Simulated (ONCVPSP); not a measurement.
plutonium: excitation energies, all-electron against ONCV

ONCVPSP 4.0.1 input, shortened (lines: element, Z, core and valence counts, functional; n l f; lmax; l rc ep ncon nbas qcut; lloc lpopt rc5 dvloc0; l nproj debl; icmod fcfact rcfact), PBE, scalar-relativistic:

```
  Pu 94.00   13    5        4      upf
    1    0    2.00
    2    0    2.00
    2    1    6.00
    3    0    2.00
    3    1    6.00
    3    2   10.00
    4    0    2.00
    4    1    6.00
    4    2   10.00
    4    3   14.00
    5    0    2.00
    5    1    6.00
    5    2   10.00
    5    3    5.00
    6    0    2.00
    6    1    6.00
    6    2    1.00
    7    0    2.00
    3
    0    2.40    0.00    5   10    3.90
    1    2.80    0.00    4    9    6.00
    2    2.95    0.00    3    6    3.50
    3    1.80    0.00    4    8    8.70
    4    5    1.70    6.00
    0    2    3.70
    1    2    2.90
    2    2    0.90
    3    2    1.10
    0    0.00    0.00
```

Energies are relative to the spin-unpolarised reference configuration 5f5 6s2 6p6 6d1 7s2; without spin polarisation the order of configurations can differ from experiment.

| valence configuration | charge | ΔE all-electron (eV) | error AE − PS (meV) |
| --- | --- | --- | --- |
| 5f6 6s2 6p6 6d0 7s1 | +1 | 4.501 | +9.5 |
| 5f6 6s2 6p6 6d1 7s0 | +1 | 6.700 | +30 |

Task: What are ΔE and the potential's error for 5f6 6s2 6p6 6d0 7s2?

Result: ΔE = -1.828 eV all-electron; the error (AE − PS) is -3.3 meV.

Task: What are ΔE and the potential's error for 5f6 6s2 6p6 6d0 7s0?

Result: ΔE = 16.221 eV all-electron; the error (AE − PS) is +29 meV.

Levels in the configuration 5f6 6s2 6p6 6d0 7s2:

```
level  all-electron (eV)  pseudo (eV)
   5f             -1.972       -2.057
   6s            -49.015      -48.788
   6p            -22.381      -22.297
   7s             -3.852       -3.839
```

Timing: the ONCVPSP run behind this took 10 s on one thread (processor not recorded).
